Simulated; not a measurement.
Ba22+, configuration [Ar] 3d10 4s2 4p4. Method: Dirac Kohn-Sham, PBE, spin-unpolarised, spherical densities, finite nucleus; open shells are shared between the two j in proportion to 2j + 1; Fermi nuclear charge, rms radius 4.8378 fm; computed with a radial shooting solver on a logarithmic mesh with Libxc functionals.

Normalised radial functions P(r) = r R(r) (large component), r in bohr:

```
   r/bohr * 3p1/2, o 4s1/2, + 4p1/2 (the largest magnitude, 2.02, reaches the edge; | marks zero, & curves that meet)
 0.001663                             & o
 0.002384                             & o
 0.003444                             +* o
 0.004976                             |&  o
  0.00719                             |+*  o
  0.01039                             | +* o
  0.01501                             |  + &
  0.02169                             |  o+   *
  0.03133                             o     +     *
  0.04527                         o   |       +      *
  0.06541                     o       |      +       *
  0.09375                      o      |  +    *
   0.1355                     * +     | o
   0.1957     *           +           |           o
   0.2828  *                    +     |       o
   0.4086             *     o         |         +
   0.5903        o               *    |                   +
   0.8529                 o          *|            +
    1.232                          o  *  +
     1.78                             &
```

3p1/2: eigenvalue -1705.9 eV, 1 radial node at r = 0.114 bohr, <r> = 0.278 bohr, 90 % of the charge inside 0.417 bohr. 4s1/2: eigenvalue -776.51 eV, 3 radial nodes at r = 0.0316, 0.126, 0.339 bohr, <r> = 0.614 bohr, 90 % of the charge inside 0.869 bohr. 4p1/2: eigenvalue -721.18 eV, 2 radial nodes at r = 0.108, 0.330 bohr, <r> = 0.620 bohr, 90 % of the charge inside 0.887 bohr.

Run time: the run behind this took 0.09 s (wall time) on one thread (processor not recorded).
